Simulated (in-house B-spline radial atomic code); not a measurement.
Whole-atom quantities along the 31-electron series, configuration [Ar] 3d10 4s2 4p1. Computed with an all-electron radial atomic-structure program (B-spline basis): non-relativistic Hartree-Fock, average of the configuration, point nuclei.

For ions that NIST doesn't list, the configuration is carried over from the isoelectronic series.

This level leaves out relativity, spin-orbit splitting included, which matters for heavy ions.

```csv
ion,Z,E/Z² (Eh),Σ<r²> (bohr²),n(0)/Z³ (bohr⁻³),Lamb diamagnetic shielding (ppm),repulsion over attraction
Bh76+,107,-2.721,0.57923,0.72691,11002.6,0.060592
Hs77+,108,-2.7242,0.56679,0.7271,11112.5,0.060063
Mt78+,109,-2.7274,0.55475,0.7273,11222.3,0.059543
Ds79+,110,-2.7306,0.54309,0.72749,11332.2,0.059031
Rg80+,111,-2.7337,0.5318,0.72767,11442,0.058529
Cn81+,112,-2.7367,0.52086,0.72786,11551.8,0.058035
Fl83+,114,-2.7426,0.49996,0.72821,11771.5,0.057071
Mc84+,115,-2.7455,0.48999,0.72839,11881.4,0.0566
Lv85+,116,-2.7484,0.48031,0.72856,11991.2,0.056138
Ts86+,117,-2.7512,0.47091,0.72873,12101,0.055683
Og87+,118,-2.7539,0.46179,0.7289,12210.9,0.055235
```

(1) With what power of Z does the column «Σ<r²> (bohr²)» change over this range?

Results:

(1) A fit of the logarithm of its size against log Z from Z = 107 to 118 has slope -2.32. Unscreened non-relativistic hydrogenic orbitals would give -2.

Run times: 11 timed runs behind this took 0.04 to 0.13 s of wall time each (median 0.07 s), on one thread (processor not recorded).
